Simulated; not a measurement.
Results of a calculation; reference values are marked as such.
All-electron atom: Am in [Rn] 5f7 7s2.

Level of theory: non-relativistic Kohn-Sham, exchange-only PBE, spin-polarised, spherical densities, point nucleus; open shells are filled with parallel spins first (spin-orbit coupling, left out, can overturn this in heavy ions); relativity is left out, which matters for an element this heavy (a radial shooting solver on a logarithmic mesh with Libxc functionals).

Energy parts (eV):
part                   energy
total              -753601.86
kinetic             753601.86
electron-nucleus  -1788363.14
Hartree             293492.24
exchange            -12332.82

Orbitals (lengths in bohr, moments of r in powers of bohr; r(max) is where P^2 peaks):
orbital  occ.  eigenvalue (eV)   r(max)      <r^2>
1s up       1        -107380.4  0.01057  0.0003383
1s down     1        -107380.4  0.01057  0.0003383
2s up       1        -18740.61  0.05713   0.005182
2s down     1        -18740.55  0.05713   0.005182
2p up       3        -18151.76  0.04419   0.003801
2p down     3        -18151.73  0.04419   0.003801
3s up       1        -4767.552   0.1541    0.03107
3s down     1        -4766.462   0.1541    0.03107
3p up       3        -4477.442   0.1443    0.02830
3p down     3        -4476.443   0.1443    0.02830
3d up       5        -3935.386   0.1123    0.02134
3d down     5        -3934.658   0.1123    0.02134
4s up       1        -1217.587   0.3347     0.1382
4s down     1        -1217.173   0.3347     0.1381
4p up       3        -1082.186   0.3310     0.1382
4p down     3        -1081.740   0.3311     0.1381
4d up       5        -829.3403   0.3180     0.1361
4d down     5        -828.7990   0.3180     0.1360
4f up       7        -477.8383   0.2680     0.1257
4f down     7        -476.9773   0.2682     0.1255
5s up       1        -263.3831   0.6834     0.5768
5s down     1        -259.3804   0.6818     0.5731
5p up       3        -210.0355   0.7027     0.6268
5p down     3        -205.8168   0.7008     0.6224
5d up       5        -116.3416   0.7508     0.7746
5d down     5        -111.7011   0.7477     0.7695
6s up       1         -36.0737    1.469      2.936
6s down     1         -32.7254    1.489      3.082
6p up       3         -21.4484    1.612      3.800
6p down     3         -18.8251    1.647      4.081
5f up       7          -9.8927   0.9126      1.732
5f down     0          -5.3189   0.9092      1.974
7s up       1          -2.7801    4.034      26.52
7s down     1          -2.5502    4.229      29.20

The highest occupied level is 7s down at -2.550 eV. The configuration is held as typed, so some empty levels lie below it. The density falls to 0.001 e/bohr^3 at r = 5.48 bohr.

Cost: the run behind this took 0.49 s of wall time on one thread (processor not recorded).
